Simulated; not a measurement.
**Which is lower?**

The two ends of one reaction step of C$_{3}$H$_{10}$AlF, closed shell (PBE0-D4/def2-TZVP).

A:

| atom | x (Å) | y (Å) | z (Å) |
| --- | --- | --- | --- |
| Al1 | 0.0374 | 0.1235 | -0.0902 |
| F2 | 1.2838 | -1.5767 | 0.4145 |
| C3 | -0.0890 | -0.0770 | -2.0344 |
| C4 | 1.0711 | 1.5851 | 0.7043 |
| H5 | 0.5944 | -1.9436 | 0.9286 |
| C6 | -1.3484 | -0.7593 | 1.0309 |
| H7 | 0.8725 | 0.0921 | -2.5292 |
| H8 | -0.7891 | 0.6541 | -2.4551 |
| H9 | -0.4476 | -1.0661 | -2.3351 |
| H10 | 1.2734 | 1.4313 | 1.7685 |
| H11 | 2.0323 | 1.7292 | 0.2010 |
| H12 | 0.5297 | 2.5344 | 0.6193 |
| H13 | -1.6913 | -1.7340 | 0.6610 |
| H14 | -2.2428 | -0.1244 | 1.0248 |
| H15 | -1.0866 | -0.8684 | 2.0910 |

B:

```xyz
15
angstrom
Al 0.9497 0.0153 -0.3106
F 1.8883 -1.2622 0.1951
C 0.0185 -0.1967 -2.0038
C 1.0997 1.6602 0.7166
H -0.4271 -1.6438 1.1088
C -1.3767 -1.1026 1.1332
H 0.6574 0.1207 -2.8354
H -0.8901 0.4101 -2.0521
H -0.2546 -1.2383 -2.1909
H 1.1997 1.4625 1.7871
H 1.9924 2.2184 0.4132
H 0.2434 2.3243 0.5692
H -2.0104 -1.4342 0.3128
H -1.2318 -0.0201 1.0693
H -1.8585 -1.3134 2.0874
```

Basis: def2-TZVPP; cores frozen in the correlated methods. B3LYP uses VWN-RPA correlation.

Question: Which structure is lower at CCSD(T), and by how much? (An estimate is asked for; the value comes from the calculation.)

Answer: By the calculation: B, by 1.875 eV (electronic energy, against the other). By their contacts, A is C₃H₁₀AlF ([CH3][Al]([CH3])([CH3])[FH]) and B is a complex of C₂H₆AlF ([CH3][Al]([CH3])[F]) + CH₄.

All methods give the same order:

```
      method  E(B) − E(A) (eV)
       SPW92            -1.665
      PBE-D4            -1.802
     BLYP-D4            -1.961
   r2SCAN-D4            -1.888
      B97M-V            -1.939
     PBE0-D4            -1.816
    B3LYP-D4            -1.961
  r2SCAN0-D4            -1.883
    BHLYP-D4            -1.995
CAM-B3LYP-D4            -1.954
     wB97X-V            -1.893
     wB97M-V            -1.863
      B2PLYP            -1.956
    PBE-QIDH            -1.850
  RPA on PBE            -1.864
          HF            -2.115
         MP2            -1.887
        CCSD            -1.909
     CCSD(T)            -1.875
```

The T1 diagnostic stays at or below 0.011.

Labels in which every atom is bracketed show which atoms are joined, not bond orders.

For scale, one of the runs: CCSD(T)/def2-TZVPP, 306 basis functions, launched by `dft run in.yaml --threads 8 --pin off --events-out ev --progress --plain --max-ram 19148MiB`. The run took 3.5 min on 8 CPU threads of an Arm Neoverse V1 (shared host), with 11 GiB of host memory at its peak.
